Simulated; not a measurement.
Consider the redistribution: `[AlH2][B]([SiH3])O[SiH3]` + `BOCO` → `BO[CH2][AlH2]` + `OB([SiH3])O[SiH3]`.

Isolated molecules relaxed with PBE0-D4/def2-TZVP; ΔE leaves out vibrations. CCSD(T)/CBS is the MP2 limit (def2-TZVPP, def2-QZVPP) plus CCSD(T) − MP2 in def2-TZVPP, frozen cores. Functionals use def2-TZVPP. Each species was taken in one conformer, which may not be the lowest.

`[AlH2][B]([SiH3])O[SiH3]`:

Cartesian coordinates in Å:
```
Al -0.997 -0.401 -1.547
B -0.051 -0.285 0.406
Si -0.358 -1.528 1.986
O 0.841 0.751 0.548
Si 1.143 1.801 -0.691
H -0.365 -1.284 -2.716
H -2.382 0.337 -1.835
H -1.810 -1.511 2.334
H -0.041 -2.925 1.565
H 0.423 -1.221 3.219
H 0.752 3.176 -0.311
H 0.284 1.362 -1.859
H 2.563 1.727 -1.099
```

`BOCO`:

Z-matrix (Å, degrees):
```
C
O 1 1.416
O 1 1.382 2 111.0
H 1 1.096 2 106.2 3 -122.2
H 1 1.093 2 110.1 3 118.1
B 2 1.344 1 121.5 3 -104.2
H 3 0.962 1 108.8 2 -65.4
H 6 1.202 2 120.0 1 -2.9
H 6 1.196 2 117.0 1 177.8
```

`BO[CH2][AlH2]`:

```xyz
10

B     1.283    1.494    0.141
O     0.463    0.640    0.761
C    -0.721    0.122    0.150
Al   -0.620   -1.825   -0.188
H     1.032    1.872   -0.976
H     2.255    1.848    0.743
H    -0.935    0.667   -0.781
H    -1.561    0.342    0.821
H     0.757   -2.594   -0.039
H    -1.953   -2.566   -0.632
```

`OB([SiH3])O[SiH3]`:

Z-matrix (Å, degrees):
```
Si
B 1 2.040
H 1 1.491 2 110.6
H 1 1.491 2 110.6 3 -118.4
H 1 1.486 2 111.5 3 120.8
O 2 1.366 1 123.9 3 59.3
O 2 1.357 1 117.6 3 -120.7
Si 6 1.650 2 134.9 1 -0.0
H 7 0.965 2 112.1 1 -180.0
H 8 1.482 6 108.3 2 120.2
H 8 1.486 6 110.2 2 -0.2
H 8 1.482 6 108.3 2 -120.6
```

(1) Is it downhill or uphill in electronic energy at CCSD(T)/CBS, and by how much? (An estimate is asked.)

(2) What do these levels give: PBE0-D4, ωB97X-V, ωB97M-V, PBE, CCSD(T)/def2-TZVPP, MP2/CBS(def2)? (An estimate is asked.)

Largest T1 diagnostic among the species: 0.014.

## Answers

(1) The program gave: Downhill: ΔE = -209.2 kJ/mol.

(2) The calculation gave: PBE0-D4 -197.6, ωB97X-V -205.2, ωB97M-V -212.7, PBE -194.4, CCSD(T)/def2-TZVPP -207.1, MP2/CBS(def2) -220.9 kJ/mol.

From PBE to PBE0 (25 % exact exchange), in def2-TZVPP and without D4, ΔE moves by −4.0 kJ/mol.

Wall-clock times of runs on species here (9 to 13 atoms): PBE0-D4/def2-TZVPP single point (4 runs), 2.7 to 4 s each; B97M-V/def2-TZVPP single point (3 runs), 4.9 to 9 s each; wB97M-V/def2-TZVPP single point (4 runs), 9 to 15 s each; MP2/def2-QZVPP single point (4 runs), 20 to 27 s each; CCSD(T)/def2-TZVPP single point (4 runs), 61 s to 3.5 min each; PBE0-D4/def2-TZVP vibrational analysis (3 runs), 2 to 2.4 min each. They ran on 2 to 4 threads of various Arm Neoverse and Intel Xeon processors. The hosts were shared, and the program was a development build.
